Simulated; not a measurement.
def2 core potentials replace the inner electrons of Sn.

Cartesian coordinates (Å):
```xyz
57

Sn     2.5376     0.1185    -0.4570
Sn     0.7420     2.8627    -0.0485
Sn    -2.5244     2.6977    -0.3944
Sn    -3.9976    -0.1902     0.1632
Sn    -2.2422    -2.9441    -0.2316
Sn     1.0238    -2.7628     0.1140
O      1.7869     1.4540     1.0577
O     -1.0073     2.8942     1.0891
O     -3.2326     1.4541     1.1887
O     -3.0757    -1.6885     1.2793
O     -0.7169    -2.9022     1.2566
O      1.9251    -1.1984     1.1363
Sn     1.2988     0.1461     2.6835
Sn    -1.7411     1.7033     2.7262
Sn    -1.5721    -1.6991     2.8247
O     -0.6991     0.0254     1.9337
O      0.2011     1.7325     3.6595
O     -2.5146    -0.0116     3.7811
O      0.3587    -1.4791     3.7565
O      1.5805     1.6259    -1.5679
O     -0.7887     2.8259    -1.5404
O     -3.4258     1.1231    -1.4213
O     -3.2928    -1.5285    -1.3448
O     -0.4994    -2.9653    -1.3731
O      1.7364    -1.5374    -1.4762
Sn     0.0845     1.6254    -3.1033
Sn    -2.7819    -0.2197    -2.9767
Sn     0.2533    -1.7758    -3.0054
O     -0.7958    -0.0988    -2.2104
O     -1.8393     1.3860    -4.0638
O     -1.6818    -1.7840    -3.9722
O      1.0890    -0.0573    -4.0226
H      1.5111     4.3882     0.0260
H     -3.4557     4.1215    -0.5574
H     -5.6953    -0.2699     0.3436
H     -3.0268    -4.4606    -0.3090
H      1.9389    -4.1988     0.2727
H      2.7515     0.2439     3.5950
H     -2.4909     2.9271     3.6680
H     -2.1989    -2.9364     3.8360
H      0.5386     2.3822     4.3054
H     -3.2044    -0.0262     4.4719
H      0.7636    -2.0657     4.4234
H      0.6854     2.8607    -4.1340
H     -4.2338    -0.3185    -3.8877
H      0.9775    -3.0020    -3.9653
H     -2.2846     2.0290    -4.6487
H     -2.0590    -2.4993    -4.5200
H      1.4330    -0.0665    -4.9369
C      4.7240     0.2044    -0.3949
C      5.1350     0.7399     0.9300
C      5.4921    -0.0243     1.9833
H      5.0121     0.8387    -1.2548
H      5.0336    -0.8434    -0.5768
H      5.1374     1.8386     1.0366
H      5.5061    -1.1254     1.9235
H      5.8204     0.4306     2.9299
```
Charge +2, spin multiplicity 1.

Problem. What is the computed LUMO, HOMO–LUMO gap and total energy (CAM-B3LYP-D3(BJ)/def2-SVP // PBE-D3(BJ)/def2-SVP)?

Solution. 
The LUMO is -6.40 eV and the HOMO–LUMO gap is 6.59 eV. The total energy is -114344.51 eV.
